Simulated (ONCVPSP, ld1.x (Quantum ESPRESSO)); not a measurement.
## Hardness and transferability of assorted potentials

Generated with ld1.x 7.5 (TM, RRKJ, ultrasoft, PAW), atompaw 4.2 or ONCVPSP 4.0.1. The cutoff is in Ry: for ld1.x and atompaw files where the sum of valence levels is converged to 10 mRy in a Bessel basis, for ONCV files where the hardest occupied wave has 1 mHa per electron of residual kinetic energy. The error is the largest all-electron minus pseudo excitation energy over each file’s own test configurations (ionisations up to +4, promotions, holes and added fractions of an electron), all of which were solved. The labels leave out finer settings (local radius, basis sizes, second energies), which also bear on the numbers. Spin-polarised tests are not counted. The rows are a selection from randomly drawn settings: files with unsolved tests, undetermined cutoffs or missed reference levels are left out.

A true bound ghost makes a file unfit for plane-wave use even where its test errors are small: the radial tests pick states by their node count and pass the ghost by.

```tsv
element	potential	cutoff (Ry)	largest error (meV)	bound ghosts
F	ONCV, PBE, scalar-relativistic, rc 0.75/1.25 (sp), local smoothed, core correction yes, reference 2s1 2p6, qcut 7.1/12.6, projectors 2/1	570	+252	none
Lu	PAW, PBEsol, scalar-relativistic, rc 1.90/2.15/2.15 (spd), local smoothed, core correction yes, reference 5s2 5p6 5d1 6s1 6p0	21	-225	none
Hf	ONCV, PBE, scalar-relativistic, rc 1.95/1.80/2.85 (spd), local smoothed, core correction no, reference 5s2 5p6 5d2, qcut 4.8/9.2/5.1, projectors 2/1/2	44	+76	none
At	TM semilocal, PBE, scalar-relativistic, rc 1.65/2.25/1.70 (spd), local s, core correction no, reference 6s2 6p5	35	-94	none
Fr	ONCV, PBE, scalar-relativistic, rc 2.40/3.35/2.40 (spd), local d, core correction yes, reference 6s2 6p6 7s1, qcut 4/3.8/4, projectors 2/1/0	13	-26	none
Np	TM, PBE, scalar-relativistic, rc 1.40/2.05/3.45/1.35 (spdf), local s, core correction yes, reference 5f4 6s2 6p6 6d0 7s0 7p0	120	+228	none
```

Problem. Fill in the row for Li: TM, LDA (PZ), scalar-relativistic, rc 2.30/4.94 (sp), local p, core correction yes, reference 2s1 2p0.

Solution. cutoff 6 Ry, largest error -9.3 meV, bound ghosts: none.

Problem. Fill in the row for Ga: ONCV, PBE, scalar-relativistic, rc 1.55/2.00/0.70 (spd), local smoothed, core correction yes, reference 3d10 4s1.75 4p1.25, qcut 4/3.5/14.6, projectors 2/1/3.

Solution. cutoff 666 Ry, largest error -16 meV, bound ghosts: s, p, d.

Run times: 8 timed runs behind this needed 1.8 to 11 s of wall time each (median 3.8 s), on one thread (processor not recorded).
